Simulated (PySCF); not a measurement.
Dipole moment (D) of eight silicon and germanium compounds: PBE beside B3LYP, computed with PySCF for isolated molecules in the bases named; differences from unrounded values. The eight are the first of their class met in an unordered collection, after screening for sound electronic states; none was chosen by its value, except that the dipole had to exceed 0.05 D. Each molecule has one DFT geometry for both levels.

| molecule | basis | B3LYP | PBE | difference |
|---|---|---|---|---|
| C₂H₄FNOSi, SMILES C(/[SiH2]F)=N\C=O | def2-TZVP | 2.23 | 2.09 | -0.14 |
| C3H8Si2, SMILES [SiH2]1CC(=C)[SiH2]1 | def2-TZVP | 0.37 | 0.48 | 0.11 |
| Si(H)(vinyl)(NH2)2 (C₂H₈N₂Si), SMILES C=C[SiH](N)N | def2-TZVP | 1.51 | 1.51 | 0.00 |
| Si(CCH)2(H)(Me) (C5H6Si), SMILES C#C[SiH](C)C#C | def2-TZVP | 0.64 | 0.68 | 0.05 |
| chloro(ethenylsilyl)silane (C2H7ClSi2), SMILES C=C[SiH2][SiH2]Cl | def2-TZVP | 2.33 | 2.23 | -0.10 |
| Si(H)(Me)(NH2)2 (CH8N2Si), SMILES C[SiH](N)N | def2-TZVP | 2.01 | 1.99 | -0.02 |
| C₃H₇ClSi, SMILES C[SiH2]/C=C/Cl | def2-TZVP | 1.43 | 1.39 | -0.04 |
| FH₆NOSi₂, SMILES O[Si@@]([SiH3])(F)N | def2-TZVP | 0.73 | 0.79 | 0.06 |

PBE lies below B3LYP in 4 and above it in 3 of the eight; the mean signed difference is -0.01 and the largest -0.14 D.
